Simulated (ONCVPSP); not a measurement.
**Ga: excitation energies, all-electron against ONCV**

gallium (Ga), optimised norm-conserving Vanderbilt (ONCV), made with ONCVPSP 4.0.1 (PBE, fully relativistic). Core [Ne], reference 3s2 3p6 3d10 4s2 4p1. Waves: 3s+4s: rc 0.95 bohr, ncon 4, nbas 8, qcut 9.6 1/bohr, 2 projectors; 3p+4p: rc 1.20 bohr, ncon 4, nbas 7, qcut 13.5 1/bohr, 2 projectors; 3d: rc 0.80 bohr, ncon 4, nbas 9, qcut 16.4 1/bohr, 2 projectors, debl 2.3 Ha. Local part: polynomial inside 0.70 bohr (lpopt 5, dvloc0 6 Ha). Core correction: Teter function, fcfact 1.5, rcfact 1.25.

Open shells are filled in proportion to 2j + 1.

Energies are relative to the spin-unpolarised reference configuration 3s2 3p6 3d10 4s2 4p1; without spin polarisation the order of configurations can differ from experiment. Not all tests gave a result: 1 of 4 tests not solved or not reliable.

```csv
valence configuration,charge,ΔE all-electron (eV),error AE − PS (meV)
3s2 3p6 3d10 4s2 4p0,+1,5.690,+0.8
3s2 3p6 3d10 4s1 4p0,+2,26.818,+2.5
3s2 3p5 3d10 4s2 4p1,+1,108.243,+36
```

Levels in the configuration 3s2 3p6 3d10 4s2 4p0:

```
   level  all-electron (eV)  pseudo (eV)
3s j=1/2           -156.361     -156.357
3p j=3/2           -105.932     -105.919
3p j=1/2           -109.557     -109.555
3d j=5/2            -27.234      -27.236
3d j=3/2            -27.696      -27.693
4s j=1/2            -16.330      -16.329
```

Time and hardware: the ONCVPSP run behind this needed 6.5 s on one thread (processor not recorded).
